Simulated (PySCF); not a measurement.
C6H5S (doublet state).
Atom-mapped SMILES: `[CH:1]#[C:2][C:3]1[CH2:4][CH:5]=[CH:6][S:7]1` (hydrogens: H8 on C1; H9, H10 on C4; H11 on C5; H12 on C6)

Method: UKS B3LYP, pcH-1 on C H S, non-relativistic, mean-field spin-orbit, GIAO in PySCF. Isolated species at its GFN2-xTB geometry, gas phase. Couplings are sensitive to structure, and on GFN2-xTB geometries they can be far from those on DFT ones. No stability test was run, so a lower SCF solution isn't excluded.

Q: Break the g tensor into its mass correction, gauge correction and orbital-Zeeman/spin–orbit terms.

A: 
| Δg (ppt) | 1 | 2 | 3 |
| --- | --- | --- | --- |
| relativistic mass correction | -0.16 | -0.16 | -0.16 |
| gauge correction | 0.00 | 0.03 | 0.03 |
| orbital Zeeman/spin–orbit | -0.16 | 0.45 | 6.53 |
| total | -0.32 | 0.32 | 6.40 |

So g = 2.00200, 2.00264, 2.00872 and g_iso = 2.00445; the tensor is close to axial: the two nearest values differ by 10 % of g3 − g1. 

Q: What effective moment and Curie constant follow for a powder?

A: With the mean of g² = 4.0178 and S(S+1) = 0.75: μ_eff = √(⟨g²⟩S(S+1)) = 1.736 μB and χT = 0.12505·⟨g²⟩·S(S+1) = 0.377 cm³ K/mol (cgs; spin-Hamiltonian part alone).

Q: At 9.526 GHz, how far is the centre of the isotropic spectrum from where a free electron (g = 2.002319) resonates?

A: B = hν/(g μB) with μB/h = 13.99624 MHz/mT gives 339.91 mT for the free electron and 339.55 mT at g_iso, 0.36 mT lower.

Q: How much does each term add to the isotropic shift?

A: The orbital-Zeeman/spin–orbit term 2.27, the mass correction -0.16 and the gauge correction 0.02 ppt, for a total of 2.13 ppt. The orbital-Zeeman/spin–orbit term is the largest in size. The mass correction is the same along every axis, so the anisotropy comes from the other two: their spans along these axes are 0.03 (gauge) and 6.69 ppt (orbital Zeeman/spin–orbit).

Q: In a frozen sample, at which fields do the three g values resonate at 9.5, 34, 94 and 263 GHz (hyperfine left aside), and which band first spreads them over more than twice a line width of 0.5 mT?

A: 
```
band    GHz  B(g3) mT  B(g2) mT  B(g1) mT  spread mT
   X    9.5    337.90    338.93    339.04       1.13
   Q   34.0   1209.34   1213.01   1213.40       4.06
   W   94.0   3343.47   3353.61   3354.69      11.22
   J  263.0   9354.61   9382.98   9386.00      31.39
```

The spread grows in proportion to the frequency. X band is the first where it exceeds 1.0 mT.

The largest Mulliken spin populations are on C3 (+0.60), C1 (+0.42), C2 (-0.19) and S7 (+0.14). The angles at C3 add up to 360.0°, so it is planar.

The HOMO–LUMO gaps are 4.51 eV among the α and 4.22 eV among the β orbitals.

Timing: the PySCF run behind this (12 atoms in its input) took 53 s on one thread of Arm Neoverse V1, with a peak memory of 0.92 GiB. The host was shared with other jobs, which can slow a run.
